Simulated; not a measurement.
Coupled-cluster diagnostics for Cu(C2H4)(NH2) (C₂H₆CuN).

Geometry of the singlet (PBE0-D4/def2-SVP):

```xyz
10

C     1.207   -0.427    0.825
C     1.457    0.160   -0.402
Cu   -0.521    0.051   -0.080
N    -2.274    0.227   -0.359
H     1.253    0.155    1.752
H     1.214   -1.516    0.945
H     1.668   -0.448   -1.288
H     1.708    1.223   -0.481
H    -2.874   -0.455   -0.811
H    -2.838    1.030   -0.101
```

Correlated methods freeze 12 core orbitals.

Q: Estimate the CCSD(T) correlation energy, the shares of MP2 and (T), T1 and the reference's ⟨S²⟩ for: charge 0, singlet, own geometry in def2-TZVP; and the rough time on 2 threads of Arm Neoverse V1 on a shared host.

A: 
```
                          state      basis  correlation (eV)  MP2 share (%)  (T) share (%)     T1  ⟨S²⟩ (pure)  wall time
charge 0, singlet, own geometry  def2-TZVP           -28.318          100.4            4.6  0.030  0.00 (0.00)       73 s
```
Customary marks for T1 are 0.02 (closed shells), 0.045 (open shells) and about 0.05 (3d metals). T1 exceeds 0.02 in 1 of 1 rows and 0.045 in 0; the higher it lies, the less the single-reference result can be trusted.
